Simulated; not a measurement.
Charge is removed step by step from the 5s down level of Bh, starting from [Kr] 4d10 4f14 5s(up 1, down 1) 5p6 5d10 5f14 6s2 6p6 6d5 7s2. Calculated with a radial shooting solver on a logarithmic mesh with Libxc functionals: scalar-relativistic Kohn-Sham, r2SCAN, spin-polarised, spherical densities, finite nucleus; open shells are filled with parallel spins first (spin-orbit coupling, left out, can overturn this in heavy ions); meta-GGA in the generalised Kohn-Sham scheme; Fermi nuclear charge, rms radius 5.97 fm (estimated from 0.836 A^(1/3) + 0.57 fm).

| removed (e) | E - E(0) (eV) | eigenvalue (eV) | E minus straight line (eV) |
|---|---|---|---|
| 0 | 0.000 | -613.51 | 0.000 |
| 0.25 | 153.72 | -618.56 | -1.959 |
| 0.5 | 308.72 | -623.76 | -2.636 |
| 0.75 | 465.03 | -629.11 | -1.994 |
| 1 | 622.70 | -634.58 | 0.000 |

Removing the whole electron costs 622.70 eV by Delta-SCF, against 613.51 eV from minus the eigenvalue at the starting occupation. Slater's transition state (half an electron removed) gives 623.76 eV. Integrating minus the eigenvalue over the occupation (Janak's theorem) gives 623.86 eV. In this scalar-relativistic scheme the density is built from large components alone, so the theorem holds only approximately. The mean slope of the eigenvalue, de/dn, is 21.1 eV per electron.

Run times: 5 timed runs behind this took 0.37 to 0.45 s of wall time each (median 0.41 s), on one thread (processor not recorded).
